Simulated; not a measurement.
One geometry of Cu(IH)(CF3) (C4H4CuF3N2), several levels of theory.

```yaml
crystal:
  periodic: [false, false, false]
  atoms:
    - {symbol: C, position_ang: [-0.004599, -0.005045, 0.412781]}
    - {symbol: C, position_ang: [0.245640, -0.651711, 2.600547]}
    - {symbol: C, position_ang: [-0.270347, 0.619360, 2.605185]}
    - {symbol: C, position_ang: [0.017093, 0.022189, -3.429342]}
    - {symbol: Cu, position_ang: [0.004222, 0.006466, -1.474524]}
    - {symbol: F, position_ang: [-1.092942, -0.561725, -4.009513]}
    - {symbol: F, position_ang: [1.090298, -0.643230, -3.992324]}
    - {symbol: F, position_ang: [0.068815, 1.288535, -3.982275]}
    - {symbol: N, position_ang: [0.392960, -0.996031, 1.266397]}
    - {symbol: N, position_ang: [-0.408214, 0.977242, 1.273614]}
    - {symbol: H, position_ang: [0.756962, -1.887225, 0.928045]}
    - {symbol: H, position_ang: [0.511858, -1.318934, 3.425109]}
    - {symbol: H, position_ang: [-0.542421, 1.278119, 3.434627]}
    - {symbol: H, position_ang: [-0.769326, 1.872021, 0.941662]}
basis:
  gaussian: {orbitals: def2-TZVP, initial_orbitals: start.molden}
hamiltonian: {xc: {name: BHLYP}, dispersion: d4}
scf: {omitted_lower_state_checks: [starts]}
output: {orbitals: {seedname: orbitals}}
```

The file start.molden holds the orbitals of an earlier run on this structure, at another level or in another basis.

```sh
$ dft run in.yaml --threads 4 --pin off --events-out ev --progress --plain --max-ram 4787MiB
```

It prints (some lines left out):

```
Functional definition: BHLYP
2491 factors; their error is unknown
mean field evaluation 1: about -59981.4166 eV, gradient 1.3e1 eV
mean field evaluation 2: about -59981.6665 eV, gradient 4.0e-1 eV
mean field evaluation 4: about -59981.8942 eV, gradient 6.4e-1 eV
mean field evaluation 8: about -59981.8947 eV, gradient 2.3e-5 eV
mean field -59981.89468431 eV, -2204.2939724600 hartree, gradient 2.3e-5 eV, S^2 0.000000; 0 other end points of the search recorded, 0 dependent functions left out
reference -59981.89490833 eV, -2204.2939806925 hartree; 49, 49 occupied and 299, 299 virtual orbitals, 2491 factors
Total energy: -59982.32466171 eV, -2204.3097738380 hartree
Checks for a lower state left out: starts
```

It took 9.5 s on 4 threads of Arm Neoverse V2 on a shared host, peak host memory 1.4 GiB.

First input, but with `hamiltonian: {xc: pbe, dispersion: d4}`, `output: {forces: true, orbitals: {seedname: orbitals}}` (abridged; 5.5 s):

```
Functional definition: PBE
mean field -59968.92197527 eV, -2203.8172341959 hartree, gradient 1.3e-5 eV, S^2 0.000000
Total energy: -59969.28251996 eV, -2203.8304839691 hartree
Atom 0 force    -0.004190    -0.002346     0.216243 eV/Å
Atom 1 force    -0.072101     0.176614     0.177978 eV/Å
Atom 2 force     0.071085    -0.178628     0.177079 eV/Å
Atom 3 force    -0.008378    -0.008077     0.479396 eV/Å
Atom 4 force     0.001813     0.000700    -0.137298 eV/Å
Atom 5 force    -0.197757    -0.103983    -0.133192 eV/Å
Atom 6 force     0.197320    -0.122963    -0.135272 eV/Å
Atom 7 force     0.009023     0.235310    -0.135068 eV/Å
Atom 8 force     0.025119    -0.059604    -0.067367 eV/Å
Atom 9 force    -0.023097     0.060786    -0.067468 eV/Å
Atom 10 force    -0.101476     0.248515     0.089102 eV/Å
Atom 11 force    -0.090461     0.226828    -0.275032 eV/Å
Atom 12 force     0.092347    -0.223835    -0.276850 eV/Å
Atom 13 force     0.100754    -0.249316     0.087747 eV/Å
Dipole moment:    -0.012940    -0.016454     2.361095 e Å
Checks for a lower state left out: starts
```

The first input with `gaussian: {orbitals: def2-SVP, initial_orbitals: start.molden}`, `hamiltonian: {xc: pbe0, dispersion: d4}` (abridged; 2.9 s):

```
Functional definition: PBE0
mean field -59944.18884336 eV, -2202.9083083630 hartree, gradient 4.1e-5 eV, S^2 0.000000
Total energy: -59944.49260566 eV, -2202.9194714214 hartree
Checks for a lower state left out: starts
```

First input, but with `hamiltonian: {xc: r2scan, dispersion: d4}` (abridged; 9 s):

```
Functional definition: r2SCAN
mean field -59983.95986549 eV, -2204.3698664686 hartree, gradient 9.3e-6 eV, S^2 0.000000
Total energy: -59984.05082930 eV, -2204.3732093269 hartree
Checks for a lower state left out: starts
```

Geometry: PBE-D4/def2-SVP.

No other spin state of charge 0 was run.
